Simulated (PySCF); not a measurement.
# Two-component Hartree-Fock for Fm⁷⁰⁺ (fermium, charge +70)

Start: [Ar] 3d10 4s2. Calculated with PySCF 2.14 in an uncontracted even-tempered set (15 s from 14 bohr⁻², ratio 2.8; 14 p from 19 bohr⁻², ratio 2.8; 8 d from 33 bohr⁻², ratio 2.8; 4 f from 73 bohr⁻², ratio 3): generalised Hartree-Fock with the X2C-1e Hamiltonian and a Gaussian nucleus; one run each with spin-orbit coupling (SO) switched off, then screened by Boettger's factors.

| spinor shell | electrons | ε, spin-free (eV) | ε, screened SO (eV) | weight of nominal j (screened SO) | rms radius, screened SO (bohr) |
| --- | --- | --- | --- | --- | --- |
| 1s1/2 | 2 | -147694.1 | -147566.0 | 1.000 | 0.0134 |
| 2s1/2 | 2 | -32492.8 | -32454.1 | 1.000 | 0.0541 |
| 2p1/2 | 2 | -27129.5 | -31543.8 | 1.000 | 0.0450 |
| 2p3/2 | 4 | -27129.5 | -25675.3 | 1.000 | 0.0556 |
| 3s1/2 | 2 | -11714.8 | -11704.1 | 1.000 | 0.137 |
| 3p1/2 | 2 | -10216.2 | -11304.0 | 1.000 | 0.129 |
| 3p3/2 | 4 | -10216.2 | -9846.3 | 1.000 | 0.148 |
| 3d3/2 | 4 | -9096.2 | -9266.5 | 1.000 | 0.127 |
| 3d5/2 | 6 | -9096.2 | -8981.2 | 1.000 | 0.132 |
| 4s1/2 | 2 | -5727.9 | -5725.5 | 1.000 | 0.283 |

```
   quantity     spin-free   screened SO
E (hartree)  -30101.58737  -30247.94115
        M_J             0             0
       ⟨J²⟩         0.000         0.000
       ⟨L²⟩         0.000         0.257
       ⟨S²⟩         0.000         0.257
```

Breit and QED terms are absent; they matter most for the inner s and p1/2 levels.

Densities and radii are taken from the X2C orbitals without a picture-change correction, which distorts them close to the nucleus.

Without spin-orbit coupling the j labels of p, d and f shells carry no meaning; the spin-free column gives the mean over the occupied spinors of each nl shell.
